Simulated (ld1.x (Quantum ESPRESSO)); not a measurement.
# Configuration tests for Cm (Z = 96) (TM)

```
Element                 : curium (Cm)
Generator               : ld1.x (Quantum ESPRESSO) 7.5
Type                    : norm-conserving Troullier–Martins (Kleinman–Bylander form)
Functional              : PW91
Relativity              : scalar-relativistic
Frozen core             : [Rn]
Valence charge          : 10
Reference configuration : 5f7 6d1 7s1 7p0 (charge +1)
Partial waves           : 7s (bound): rc 2.35 bohr; 6d (bound): rc 2.85 bohr; 5f (bound): rc 0.95 bohr; 7p (bound, empty): rc 3.10 bohr
Local potential         : the p channel
Core correction         : Bessel-smoothed model core, default radius (core density twice the valence density)
```

Energies are relative to the spin-unpolarised reference configuration 5f7 6d1 7s1 7p0; without spin polarisation the order of configurations can differ from experiment.

```tsv
valence configuration	charge	ΔE all-electron (eV)	error AE − PS (meV)
5f7 6d1 7s2 7p0	0	-7.191	-9.6
5f7 6d1 7s0 7p0	+2	12.866	-37
5f7 6d2 7s0 7p0	+1	2.143	-28
5f6 6d2 7s1 7p0	+1	6.814	-819
5f7 6d1 7s0 7p2	0	0.203	-13
```

Q: What are ΔE and the potential's error for 5f7 6d2 7s1 7p0?

A: ΔE = -4.615 eV all-electron; the error (AE − PS) is -37 meV.

Q: What are ΔE and the potential's error for 5f7 6d0 7s0 7p0?

A: ΔE = 31.689 eV all-electron; the error (AE − PS) is -275 meV.

Levels in the configuration 5f6 6d2 7s1 7p0:

```json
{"level": "5f", "all-electron (eV)": "-17.193", "pseudo (eV)": "-19.268"}
{"level": "6d", "all-electron (eV)": "-9.018", "pseudo (eV)": "-9.349"}
{"level": "7s", "all-electron (eV)": "-10.565", "pseudo (eV)": "-10.681"}
```

These tests converged, but a pseudo level misses the all-electron one widely, so the file describes the atom poorly there or has found another state: 5f6 6d2 7s1 7p0: 5f by 2.1 eV.

Note: ghost state, extra bound levels that the all-electron valence spectrum of the same l lacks: s at -68.6 eV. A true bound ghost makes a file unfit for plane-wave use.

Time and hardware: the run behind this needed 2.8 s on one thread (processor not recorded).
